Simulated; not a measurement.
Reactions of CH6Cl2Si2, SMILES `Cl[SiH2]C[SiH2]Cl`.

Computed with an electronic-structure code on PBE0-D4/def2-TZVP structures; ΔE is electronic, products minus reactants. CBS: MP2 limit from def2 TZ/QZ plus the TZ coupled-cluster correction, frozen cores. Double bonds are as drawn, so ΔE can hold a change between cis and trans. DFT in def2-TZVPP. B3LYP here is the variant with VWN-RPA as its local correlation; programs differ in this. Elements past krypton have def2 core potentials. For Ge, Ta outer-core shells are correlated without core-valence functions, which leaves a few kJ/mol of doubt a bond. Scalar relativity is left out up to krypton. Each species was taken in one conformer, which may not be the lowest. Close contacts that the SMILES don't draw, and that count in the energies: Cl···Al 2.50 Å in `[SiH3][CH2][AlH][SiH2]Cl`.

```json
{"reaction": "`Cl[SiH2]C[SiH2]Cl` + `[SiH3][CH2][AlH][S][SiH3]` → `[SiH3][CH2][AlH][SiH2]Cl` + `[SiH3]SC[SiH2]Cl`", "B3LYP-D4 (kJ/mol)": "196", "r2SCAN-D4 (kJ/mol)": "201", "MP2/CBS(def2) (kJ/mol)": "214", "ωB97M-V (kJ/mol)": "201"}
{"reaction": "`Cl[SiH2]C[SiH2]Cl` + `N=C[SiH3]` → `[SiH3]C[SiH2]Cl` + `N=C([SiH3])Cl`", "B3LYP-D4 (kJ/mol)": "108", "r2SCAN-D4 (kJ/mol)": "105", "MP2/CBS(def2) (kJ/mol)": "119", "ωB97M-V (kJ/mol)": "117"}
{"reaction": "`Cl[SiH2]C[SiH2]Cl` + `CNC(C)C` → `CC(C)N(C)[SiH2]Cl` + `C[SiH2]Cl`", "B3LYP-D4 (kJ/mol)": "-64", "r2SCAN-D4 (kJ/mol)": "-58", "MP2/CBS(def2) (kJ/mol)": "-62", "ωB97M-V (kJ/mol)": "-59"}
{"reaction": "`Cl[SiH2]C[SiH2]Cl` + `CN[SiH](O)O` → `O[SiH](O)[SiH2]Cl` + `CNC[SiH2]Cl`", "B3LYP-D4 (kJ/mol)": "171", "r2SCAN-D4 (kJ/mol)": "178", "MP2/CBS(def2) (kJ/mol)": "194", "ωB97M-V (kJ/mol)": "183"}
{"reaction": "`Cl[SiH2]C[SiH2]Cl` + `OCF` → `FCO[SiH2]Cl` + `C[SiH2]Cl`", "B3LYP-D4 (kJ/mol)": "-92", "r2SCAN-D4 (kJ/mol)": "-89", "MP2/CBS(def2) (kJ/mol)": "-88", "ωB97M-V (kJ/mol)": "-89"}
{"reaction": "`Cl[SiH2]C[SiH2]Cl` + `[F][GeH]([F])[O][SiH3]` → `F[SiH2]C[SiH2]Cl` + `[F][GeH]([Cl])[O][SiH3]`", "B3LYP-D4 (kJ/mol)": "-43", "r2SCAN-D4 (kJ/mol)": "-40", "MP2/CBS(def2) (kJ/mol)": "-41", "ωB97M-V (kJ/mol)": "-41"}
{"reaction": "`Cl[SiH2]C[SiH2]Cl` + `[NH2][Ta]([NH2])([NH2])=[S]` → `N[SiH2]C[SiH2]Cl` + `[NH2][Ta]([NH2])(=[S])[Cl]`", "B3LYP-D4 (kJ/mol)": "-36", "r2SCAN-D4 (kJ/mol)": "-35", "MP2/CBS(def2) (kJ/mol)": "-41", "ωB97M-V (kJ/mol)": "-33"}
{"reaction": "`Cl[SiH2]C[SiH2]Cl` + `C[SiH2]CCl` → `[SiH3]C[SiH2]Cl` + `C[SiH2]C(Cl)Cl`", "B3LYP-D4 (kJ/mol)": "165", "r2SCAN-D4 (kJ/mol)": "169", "MP2/CBS(def2) (kJ/mol)": "172", "ωB97M-V (kJ/mol)": "169"}
{"reaction": "`Cl[SiH2]C[SiH2]Cl` + `C/C=[CH]/[AlH2]` → `C[SiH2]C[SiH2]Cl` + `[AlH2]/[CH]=C/Cl`", "B3LYP-D4 (kJ/mol)": "110", "r2SCAN-D4 (kJ/mol)": "108", "MP2/CBS(def2) (kJ/mol)": "116", "ωB97M-V (kJ/mol)": "113"}
```

Problem. Give the CCSD(T)/CBS values in the same order. (Best estimate.)

Solution. The calculation gave: 205, 118, -59, 182, -88, -42, -34, 169, 114 kJ/mol.

Largest T1 diagnostic: 0.020, for `[NH2][Ta]([NH2])([NH2])=[S]`.

Wall times of runs on species here (6 to 19 atoms): PBE0-D4/def2-TZVPP single point (26 runs), 0.9 to 13 s each on 2 to 4 threads, plus one NVIDIA H100 GPU for 2 of the runs; r2SCAN-D4/def2-TZVPP single point (26 runs), 1.6 to 14 s each on 2 to 4 threads, plus one NVIDIA H100 GPU for 2 of the runs; B97M-V/def2-TZVPP single point (18 runs), 2.7 to 21 s each on 2 to 4 threads, plus one NVIDIA H100 GPU for one of the runs; wB97M-V/def2-TZVPP single point (26 runs), 3.1 to 66 s each on 2 to 4 threads, plus one NVIDIA H100 GPU for 2 of the runs; PBE0-D4/def2-TZVP vibrational analysis (16 runs), 24 s to 5.4 min each on 2 to 4 threads, plus one NVIDIA H100 GPU for one of the runs; CCSD(T)/def2-TZVPP single point (25 runs), 6 s to 20 min each on 2 to 4 threads, plus one NVIDIA H100 GPU for 3 of the runs. They ran on various AMD EPYC, Arm Neoverse and Intel Xeon processors (where recorded). Some hosts and some GPUs were shared, so the times are rough. The program was a development build.
